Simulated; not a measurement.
Reactions of `CS[SiH2][AlH][NH2]`.

Calculated with an electronic-structure code (gas phase, PBE0-D4/def2-TZVP geometries, no zero-point term in ΔE). CCSD(T)/CBS adds triple-zeta CCSD(T) − MP2 to the extrapolated MP2 energy (def2 sets, frozen cores). This one scheme is used for every species. Elements past krypton have def2 core potentials. For Ge, Sn outer-core shells are correlated without core-valence functions, which leaves a few kJ/mol of doubt a bond. Scalar relativity is left out up to krypton. Each species was taken in one conformer, which may not be the lowest.

Problem. Order these by ΔE at CCSD(T)/CBS, lowest first. (Estimate.)
A. `CS[SiH2][AlH][NH2]` + `BO` → `B[O][AlH][NH2]` + `CS[SiH3]`
B. `CS[SiH2][AlH][NH2]` + `C[S][Sn][SH]` → `[NH2][AlH][SiH2]S` + `C[S][Sn][S]C`
C. `CS[SiH2][AlH][NH2]` + `B[O][GeH2][F]` → `BO[SiH2]SC` + `[NH2][AlH][GeH2][F]`
D. `CS[SiH2][AlH][NH2]` + `C=N` → `C=[N][AlH][NH2]` + `CS[SiH3]`
E. `CS[SiH2][AlH][NH2]` + `CC[SiH3]` → `C[CH]([SiH3])[AlH][NH2]` + `CS[SiH3]`
F. `CS[SiH2][AlH][NH2]` + `OC([SiH3])Cl` → `CS[SiH2]O` + `[NH2][AlH][CH]([SiH3])Cl`

Solution. F (-45.4 kcal/mol), A (-31.4 kcal/mol), C (-18.3 kcal/mol), D (-14.5 kcal/mol), E (+0.8 kcal/mol), B (+5.3 kcal/mol).

Largest T1 diagnostic: 0.016, for `C[S][Sn][SH]`.

Wall-clock times of runs on species here: PBE0-D4/def2-TZVP vibrational analysis (13 runs), 11 s to 3 min each. They ran on 2 to 4 threads of various AMD EPYC, Arm Neoverse and Intel Xeon processors (where recorded), plus one NVIDIA H100 GPU for one of the runs. Some shared hosts and GPUs; development build.
